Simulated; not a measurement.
Computed order of ionisation of tennessine. At each step one electron was removed from each of the four highest sub-shells of the ion before, moves of one valence electron (up to charge 6) and the configuration listed by NIST were tried, and the lowest configuration was kept. Level of theory: Dirac Kohn-Sham, PBE, spin-unpolarised, spherical densities, finite nucleus; Fermi nuclear charge, rms radius of each element as measured or else 0.836 A^(1/3) + 0.57 fm (a radial shooting solver on a logarithmic mesh with Libxc functionals). Sub-shells are occupied by j as written (lower j first in brackets).

Ts: lowest configuration found [Rn] 5f14 6d10 7s2 7p(1/2: 2, 3/2: 3); IE (eV) 7.786
Ts+: lowest configuration found [Rn] 5f14 6d10 7s2 7p(1/2: 2, 3/2: 2); margin to the next tried (eV) 8.531; IE (eV) 14.835
Ts2+: lowest configuration found [Rn] 5f14 6d10 7s2 7p(1/2: 2, 3/2: 1); margin to the next tried (eV) 9.360; IE (eV) 22.569
Ts3+: lowest configuration found [Rn] 5f14 6d10 7s2 7p(1/2: 2, 3/2: 0); margin to the next tried (eV) 10.245; IE (eV) 42.006
Ts4+: lowest configuration found [Rn] 5f14 6d10 7s2 7p(1/2: 1, 3/2: 0); margin to the next tried (eV) 12.746; IE (eV) 52.885
Ts5+: lowest configuration found [Rn] 5f14 6d10 7s2; margin to the next tried (eV) 13.243; IE (eV) 77.902
Ts6+: lowest configuration found [Rn] 5f14 6d10 7s1; margin to the next tried (eV) 7.813; IE (eV) 90.568
Ts7+: lowest configuration found [Rn] 5f14 6d10; margin to the next tried (eV) 9.089; IE (eV) 113.97
Ts8+: lowest configuration found [Rn] 5f14 6d(3/2: 4, 5/2: 5); margin to the next tried (eV) 7.215; IE (eV) 130.64
Ts9+: lowest configuration found [Rn] 5f14 6d(3/2: 4, 5/2: 4); margin to the next tried (eV) 7.528; IE (eV) 147.77
Ts10+: lowest configuration found [Rn] 5f14 6d(3/2: 4, 5/2: 3); margin to the next tried (eV) 7.846; IE (eV) 165.31
Ts11+: lowest configuration found [Rn] 5f14 6d(3/2: 4, 5/2: 2); margin to the next tried (eV) 8.169; IE (eV) 183.25
Ts12+: lowest configuration found [Rn] 5f14 6d(3/2: 4, 5/2: 1); margin to the next tried (eV) 8.497; IE (eV) 201.57
Ts13+: lowest configuration found [Rn] 5f14 6d(3/2: 4, 5/2: 0); margin to the next tried (eV) 8.830; IE (eV) 229.40

Spin polarisation and multiplet splitting are left out, so open shells lie too high by an amount that depends on their filling.

Cost: 15 timed runs behind this took 0.23 to 4.6 s of wall time each (median 0.27 s), on one thread (processor not recorded).
